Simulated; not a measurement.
**Worked example: the interaction energy**

The pair of CO (SMILES [C-]#[O+], atoms 1–2) and Si₂H₆ (SMILES [SiH3][SiH3], atoms 3–10), both closed shells, in one local arrangement (a lower one may exist), relaxed at PBE0-D4/def2-TZVP:

```tsv
atom	x (Å)	y (Å)	z (Å)
C1	0.1038	-0.6780	-3.6252
O2	0.6213	-0.1928	-2.7539
Si3	-1.0536	0.7688	0.7443
Si4	0.8753	-0.5502	0.8439
H5	-0.8382	2.0494	1.4701
H6	-1.4085	1.0768	-0.6668
H7	-2.1958	0.0533	1.3744
H8	1.1973	-0.8671	2.2617
H9	2.0305	0.1667	0.2422
H10	0.6679	-1.8270	0.1093
```

Both fragments are computed in the basis of the whole pair.

Computed with an electronic-structure code (basis: def2-TZVPPD and def2-QZVPPD); correlated methods freeze the cores.

Energies in eV:

| quantity | pair | first fragment | second fragment |
| --- | --- | --- | --- |
| Hartree–Fock, triple zeta (X = 3) | -18888.82089 | -3069.06900 | -15819.76840 |
| Hartree–Fock, quadruple zeta (X = 4) | -18889.43582 | -3069.19692 | -15820.25528 |
| MP2 correlation, X = 3 | -16.92332 | -9.62983 | -7.24945 |
| MP2 correlation, X = 4 | -18.09815 | -10.31935 | -7.73230 |
| CCSD(T) correlation, X = 3 | -19.10541 | -10.18503 | -8.87741 |

(1) Work out the interaction energy at the basis limit: extrapolate Hartree–Fock as E(X) = E∞ + A exp(−7.88 √X) and the MP2 correlation as E(X) = E∞ + B X^−2.97 (the exponents that Neese and Valeev fitted for def2-TZVPP and QZVPP, reused here for the diffuse sets), then add CCSD(T) − MP2 in triple zeta.

No T1 diagnostic of these runs exceeds 0.020.

## Answers

(1) Each step is linear, so take the differences first (pair − first fragment − second fragment): Hartree–Fock 0.01651 (X = 3) and 0.01638 (X = 4); MP2 correlation -0.04404 and -0.04650; CCSD(T) correlation -0.04297.
Two points give E∞ = E(4) + w [E(4) − E(3)], with w = 1/(exp(7.88 (2 − √3)) − 1) = 0.1377 for Hartree–Fock and w = 1/((4/3)^2.97 − 1) = 0.7407 for the correlation.
Hartree–Fock: 0.01638 + 0.1377 × (-0.00013) = 0.0164 eV.
MP2 correlation: -0.04650 + 0.7407 × (-0.00246) = -0.0483 eV.
CCSD(T) − MP2: -0.04297 − (-0.04404) = 0.0011 eV.
Sum: 0.0164 + (-0.0483) + 0.0011 = -0.0308 eV, or -0.71 kcal/mol. Plain CCSD(T) in triple zeta gives -0.0265 eV, so the larger basis shifts the result by -0.0043 eV.

For scale, one of the runs: CCSD(T)/def2-TZVPPD, 275 basis functions, launched by `dft run in.yaml --threads 4 --pin off --events-out ev --progress --plain --max-ram 9574MiB`. Time: 2.1 min of wall clock on 4 CPU threads of an Arm Neoverse V2; the host was shared. Peak host memory: 7 GiB.
